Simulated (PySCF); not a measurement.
# Spinor energies of At⁷⁶⁺ (astatine, charge +76)

Start: [He] 2s2 2p5; 2p1/2 filled at m_j = -1/2, +1/2; 2p3/2 filled at m_j = -1/2, +1/2, +3/2. Calculated with PySCF 2.14 in an even-tempered Gaussian basis (16 s from 67 bohr⁻², ratio 2.4; 13 p from 87 bohr⁻², ratio 2.4; 5 d from 300 bohr⁻², ratio 2.6; 4 f from 450 bohr⁻², ratio 2.6): generalised Hartree-Fock with the X2C-1e Hamiltonian and a Gaussian nucleus; one run each with spin-orbit coupling (SO) switched off, then screened by Boettger's factors.

```tsv
spinor shell	electrons	ε, spin-free (eV)	ε, screened SO (eV)	weight of nominal j (screened SO)	rms radius, screened SO (bohr)
1s1/2	2	-104244.3	-104185.8	1.000	0.0172
2s1/2	2	-24903.7	-24887.2	1.000	0.0680
2p1/2	2	-22385.5	-24351.2	1.000	0.0572
2p3/2	3	-22385.5	-21641.5	1.000	0.0653
```

```
   quantity     spin-free   screened SO
E (hartree)  -14273.14628  -14337.99472
        M_J           3/2           3/2
       ⟨J²⟩         3.750         3.750
       ⟨L²⟩         2.000         2.049
       ⟨S²⟩         0.750         0.799
```

Each row is a mean over spinors that exchange with the open shell spreads, by up to 77.496 eV (2s1/2).

Breit and QED terms are absent; they matter most for the inner s and p1/2 levels.

Densities and radii are taken from the X2C orbitals without a picture-change correction, which distorts them close to the nucleus.

Without spin-orbit coupling the j labels of p, d and f shells carry no meaning; the spin-free column gives the mean over the occupied spinors of each nl shell.

Two timed runs behind this took 4.1 s of wall time each, on one thread of Arm Neoverse N1. The hosts were shared with other jobs. Work shared with other runs, such as the integrals, isn't counted.
